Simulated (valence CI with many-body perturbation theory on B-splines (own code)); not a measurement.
The numbers below are computed, except where a source is named.
Rg XLVII: magnetic and hyperfine properties of the levels

Level of theory: valence CI with perturbative core correlation (CI+MBPT): five valence electrons over a frozen Dirac-Fock core [Kr] 4d10 4f14, a basis of 11 s, 11 p, 10 d, 8 f, 5 g, 2 h functions for each j, with the one-electron correlation potential Σ1 (screened to all orders), the two-electron term Σ2, the three-electron term Σ3, Breit, model QED; selected single and double excitations, second order for the rest, scaled by the run's own slope (own B-spline code, finite nucleus).

The last digits are not significant, and no measured levels were compared; by estimate large intervals hold to a few tenths of a per cent, small ones and those within an open d or f shell to about a per cent. The list stops below the first excitations out of the core. The start configuration was taken from a lighter ion of the sequence.

A/g_I is the dipole constant over the nuclear g factor μ/I (μ in nuclear magnetons, uniformly magnetised nucleus), B/Q the quadrupole constant per barn. Both hold the static response of the core; the bare values leave it out. Large factors of s and p1/2 electrons are usually good to 5 to 10 %; those of open d and f shells near neutrality can be off by tens of per cent, and small factors of p3/2, d and f electrons come from cancelling terms and can be off by a factor of two or in sign, in half-filled shells by more. B is blank for J = 1/2, where it vanishes, and for nearly pure S terms. Energies count from the lowest level.

Levels are named by their leading jj configuration (3d3/2^4 stands for four electrons in 3d with j = 3/2), which in mixed levels can hold well under half, so a name can repeat and another be missing.

| Level | E (cm⁻¹) | g | A/g_I (MHz) | A/g_I bare | B/Q (MHz/b) | B/Q bare |
| --- | --- | --- | --- | --- | --- | --- |
| (5s^2 5p1/2^2 5p3/2) J=3/2 | 0 | 1.338 | 74200 | 68700 | 187000 | 179000 |
| (5s^2 5p1/2^2 5d3/2) J=3/2 | 1342500 | 0.789 | 40800 | 38500 | 35200 | 32100 |
| (5s^2 5p1/2^2 5d5/2) J=5/2 | 1733800 | 1.199 | 13500 | 12700 | 23400 | 20100 |
| (5s^2 5p1/2 5p3/2^2) J=3/2 | 1990000 | 1.463 | -384000 | -374000 | 11600 | 11200 |
| (5s^2 5p1/2 5p3/2^2) J=5/2 | 2024700 | 1.195 | 533000 | 513000 | 352 | 392 |
| (5s^2 5p1/2 5p3/2^2) J=1/2 | 2073600 | 0.658 | 2370000 | 2290000 |  |  |
| (5s 5p1/2^2 5p3/2^2) J=5/2 | 2882300 | 1.468 | 1180000 | 1130000 | 31700 | 30600 |

The run behind this needed 2.2 min of wall time on one thread of AMD EPYC 7R43 (Zen 3). The host was shared with other jobs.
